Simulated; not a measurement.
Problem. Cm2+, 94 electrons, occupied as [Rn] 5f8. Calculated with a radial shooting solver on a logarithmic mesh with Libxc functionals: non-relativistic Kohn-Sham, exchange-only PBE, spin-polarised, spherical densities, point nucleus; open shells are filled with parallel spins first (spin-orbit coupling, left out, can overturn this in heavy ions); relativity is left out, which matters for an element this heavy. Some entries of the table are withheld. Estimate them.

orbital  occ.  eigenvalue (eV)  <r^2> (bohr^2)  r(max) (bohr)
1s down     1        -109755.4       0.0003312        0.01046
1s up       1        -109755.4       0.0003312        0.01046
2s up       1        -19207.11        0.005069        0.05651
2s down     1        -19207.04        0.005069        0.05651
2p up       3        -18610.86        0.003718        0.04371
2p down     3        -18610.82        0.003717        0.04371
3s up       1        -4912.686         0.03035         0.1523
3s down     1        -4911.684         0.03035         0.1523
3p up       3        -4618.216         0.02762         0.1426
3p down     3        -4617.296         0.02762         0.1426
3d up       5        -4067.991         0.02081         0.1109
3d down     5        -4067.319         0.02081         0.1109
4s up       1        -1271.035          0.1344         0.3304
4s down     1        -1270.654          0.1343         0.3304
4p up       3        -1133.052          0.1343         0.3267
4p down     3        -1132.642          0.1342         0.3267
4d up       5        -875.2283          0.1318         0.3134
4d down     5        -874.7310          0.1317         0.3135
4f up       7        -516.3417          0.1209         0.2636
4f down     7        -515.5528          0.1208         0.2637
5s up       1        -284.8513          0.5572         0.6724
5s down     1        -281.2787          0.5544         0.6711
5p up       3        -230.0646          0.6041         0.6907
5p down     3        -226.3217          0.6009         0.6892
5d up       5        -133.5898          0.7419         0.7359
5d down     5        -129.5233          0.7384         0.7335
6s up       1         -48.8356           2.838          1.445
6s down     1         -46.0678           2.951          1.462
6p up       3         -33.7853           3.639            (1)
6p down     3         -31.6225           3.843            (2)
5f up       7         -22.9861             (3)         0.8844
5f down     1         -19.0147             (4)         0.8819

Solution. 
(1) 6p up r(max) (bohr): 1.584
(2) 6p down r(max) (bohr): 1.613
(3) 5f up <r^2> (bohr^2): 1.590
(4) 5f down <r^2> (bohr^2): 1.728

The calculation behind this took 0.35 s of wall time on one thread (processor not recorded).
